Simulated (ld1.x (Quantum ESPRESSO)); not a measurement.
polonium, TM: configuration errors across variants

Po (Z = 84), norm-conserving Troullier–Martins (Kleinman–Bylander form), made with ld1.x (Quantum ESPRESSO) 7.5 (PBE, scalar-relativistic). Core [Xe] 4f14 5d10, reference 6s2 6p4. Waves: 6s (bound): rc 1.60 bohr; 6p (bound): rc 1.80 bohr. Local part: all-electron potential smoothed inside 1.45 bohr (lloc = -1). Core correction: none.

All-electron excitation energies from the reference (eV): (1) 6s2 6p3 9.209; (2) 6s2 6p2 26.204; (3) 6s2 6p1 51.713; (4) 6s0 6p6 23.232; (5) 6s2 6p3.5 3.686; (6) 6s1 6p4 21.364; (7) 6s1 6p5 11.456.

A true bound ghost makes a file unfit for plane-wave use even where its test errors are small: the radial tests pick states by their node count and pass the ghost by.

Errors AE − PS in meV (a dash: test not solved or not reliable):

| change | (1) | (2) | (3) | (4) | (5) | (6) | (7) | bound ghosts |
| --- | --- | --- | --- | --- | --- | --- | --- | --- |
| base | -8.9 | -36 | -67 | +61 | -2.5 | -13 | +10 | s, p, d |
| wave 6s (bound): rc 1.60 bohr becomes 6s (bound): rc 1.14 bohr | -8.7 | -36 | -72 | +226 | -2.5 | -57 | -23 | s, p, d |
| wave 6s (bound): rc 1.60 bohr becomes 6s (bound): rc 1.34 bohr | -9.1 | -38 | -75 | +209 | -2.6 | -15 | +19 | s, p, d |
| wave 6s (bound): rc 1.60 bohr becomes 6s (bound): rc 1.84 bohr | -7.4 | -29 | -50 | +93 | -2.2 | -10 | +16 | s, p, d |
| wave 6s (bound): rc 1.60 bohr becomes 6s (bound): rc 2.42 bohr | -8.7 | -35 | -63 | +11 | -2.5 | -29 | -3.5 | s, p, d |

Q: Give the same row for: wave 6s (bound): rc 1.60 bohr becomes 6s (bound): rc 2.04 bohr.

A: -7.7, -30, -53, +80, -2.3, -12, +13; bound ghosts: s, p, d.

Timing: 6 timed runs behind this took 1.9 to 2.2 s of wall time each (median 2 s), on one thread (processor not recorded).
